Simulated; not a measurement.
Spin states of [SrF]+ ([F][Sr+]). Each multiplicity (1, 3) was relaxed separately, from its own r2SCANh/def2-TZVP with def2 ECPs geometry; that of the singlet:

```xyz
2

Sr    -0.5141    -0.4854    -0.7116
F      0.5141     0.4854     0.7116
```

Charge 1. Energies are electronic, without zero-point terms. Only these multiplicities were tried. The multiplicity alone is fixed; the spatial state is the one that the search reached.

Results with frozen-core CCSD(T)/def2-TZVP with def2 ECPs (restricted for the singlet, unrestricted otherwise):

```csv
state,ΔE (kcal/mol),<S²> of the reference,point group,bonding,Hessian
singlet,0.0,0.00,C∞v,same bonds,minimum
triplet,118.0,2.00,C∞v,unit of Sr + F held by a long Sr···F bond of 3.41 Å (total charge +1),minimum
```

- singlet: Distances (Å): Sr1–F2 2.034.
- triplet: Shortest distance (Å): Sr1···F2 3.41.

Frozen orbitals beyond the core potentials: 1. Spin–orbit coupling is left out, which matters for heavy atoms.
triplet: Which piece holds the charge and spin is not read from the run.
